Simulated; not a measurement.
C2H8NSb (`NC[CH2][SbH2]`), relaxed with RKS PBE-D4/def2-SVP from a rough embedded geometry. The force threshold is 0.03 eV/Å; the program also tests the step.

Charge 0, multiplicity 1. Sb: def2 effective core potential.

Start:

```xyz
12

N    -0.111   -0.595    1.767
C    -0.230    0.150    0.567
C     0.593   -0.518   -0.486
Sb    0.616    0.553   -2.373
H    -0.668   -0.036    2.546
H    -0.657   -1.507    1.714
H     0.179    1.168    0.724
H    -1.244    0.196    0.238
H     1.670   -0.639   -0.171
H     0.236   -1.585   -0.697
H     0.807    2.090   -1.553
H    -1.192    0.723   -2.276
```

```
step  energy (eV)  largest force (eV/Å)  largest move (Å)
   1  -10223.2677                 3.277             0.000
   2  -10223.5613                 1.159             0.193
   3  -10223.6245                 0.352             0.111
   4  -10223.6351                 0.381             0.139
   5  -10223.6451                 0.102             0.100
   6  -10223.6466                 0.029             0.031
```

End:

```xyz
12

N    -0.120   -0.616    1.860
C    -0.261    0.121    0.602
C     0.586   -0.523   -0.492
Sb    0.605    0.541   -2.427
H    -0.597   -0.109    2.617
H    -0.607   -1.519    1.785
H     0.096    1.159    0.776
H    -1.314    0.224    0.233
H     1.641   -0.612   -0.161
H     0.233   -1.551   -0.723
H     0.852    2.087   -1.670
H    -1.114    0.798   -2.400
```

Hardware: 4 threads of an Arm Neoverse V1 on a shared host. Wall time 10 s, peak host memory 0.15 GiB.
